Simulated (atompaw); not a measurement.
**neptunium (Np): PAW (atompaw) pseudisation with PBE, scalar-relativistic reference atom.**

atompaw 4.2.0.5 input, output lines left out:

```
Np 93
GGA-PBE scalarrelativistic loggrid 2001 logderivrange -6 5 276
7 7 6 5 0 0
7 0 1.5
7 1 0.5
6 2 1
5 3 4
0 0 0
c
c
c
c
c
v
v
c
c
c
c
v
v
c
c
c
v
c
v
3
3.00 2.15 2.90 1.80
n
n
y
0.3
n
y
4.3
n
custom rrkj gramschmidtortho sinc
4 0 troulliermartins
2.88
2.30
2.10
3.00
3.00
3.00
3.00
3.00
```

Poles of the logarithmic derivatives, all-electron (AE) and pseudo (PS). s: poles at -3.7, 2.3 (AE) and -3.7, 1.4, 4.4 (PS) Ry. p: poles at -1.6, 4.1 (AE) and -1.6, 3.7 (PS) Ry. d: poles at 0.8 (AE) and 0.8 (PS) Ry. f: poles at -0.3, 3.8 (AE) and -0.3, 3.8 (PS) Ry. Test radius 3.02 bohr.

- Cutoffs needed: 18 Ry and 30 Ry (the cutoffs (Ry, on a coarse ladder) from which the occupation-weighted sum of valence levels, in a spherical-Bessel basis at the reference potential, stays within 10 and 1 mRy of its value at 400 Ry)
- Ghost test: no extra level below or beside the all-electron valence levels (s, p, d, f tested) (spherical-Bessel basis up to 400 Ry, 20 bohr box)
- Lowest eigenvalue of the overlap operator: 0.09 (p channel)
- Overlap eigenvalues printed by atompaw (projector basis): 0.0478, 0.118, 0.645, 0.748, 2.85, 4.7, 9.46, 1.66e+03
- Share of each valence orbital outside the PAW sphere: 6s 0 %, 7s 75 %, 6p 4 %, 7p 95 %, 6d 46 %, 5f 3 %

Run time: the atompaw run behind this took 11 s of wall time on one thread (processor not recorded).
